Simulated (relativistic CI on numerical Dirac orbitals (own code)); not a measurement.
**Es²⁷⁺: q coefficients and field-shift factors**

Method of calculation: Dirac-Coulomb-Breit CI, KLI orbitals optimised for each configuration, derivatives by finite differences, unscaled Slater integrals, QED left out (own radial code, finite nucleus).

Configurations in the expansion (outside the closed core [Kr] 4d10 4f14 5s2): 5p⁶5d⁴, 5p⁶5d³5f, 5p⁵5d⁵, 5p⁶5d²5f², 5p⁶5d²6s². Levels of other configurations are missing.

With x = (α/α₀)² − 1 an excitation energy changes as ω = ω₀ + qx; K = 2q/ω₀ is the relative enhancement. Terms are leading LS components, so labels can repeat. The field-shift factor is F = δν/δ⟨r²⟩ for the transition from the lowest level.

Lowest level 5p⁶5d⁴ ³P0.

```tsv
Level	ω₀ (cm⁻¹)	q (cm⁻¹)	F (GHz/fm²)
5p⁶5d⁴ ⁵D1	120505	141800	22.2
5p⁶5d⁴ ³F4	150909	141200	23.4
5p⁶5d⁴ ⁵D2	153494	148800	24.4
5p⁶5d⁴ ³F3	161485	146200	24.5
5p⁶5d⁴ ⁵D0	260733	281900	45.1
5p⁶5d⁴ ⁵D2	262995	275700	44.4
5p⁶5d⁴ ³H4	270266	283600	45.6
5p⁶5d⁴ ⁵D3	272648	282900	45.6
5p⁶5d⁴ ³H5	284969	281300	45.9
5p⁶5d⁴ ³P1	290841	285300	46.7
5p⁶5d⁴ ¹I6	294034	281700	46.4
5p⁶5d⁴ ³F3	300179	279600	46.4
5p⁶5d⁴ ³G4	303184	283300	47
```

At this charge energies of transitions that change n are usually good to better than 1 %, and those within a shell (Δn = 0) to a few per cent. Terms inside the open d or f shell come out 10 to 20 % too wide with unscaled integrals.

(1) Which transition from the lowest level has the largest |K|?

Results:

(1) 5p⁶5d⁴ ⁵D1 at 120505 cm⁻¹, K = 2.35.
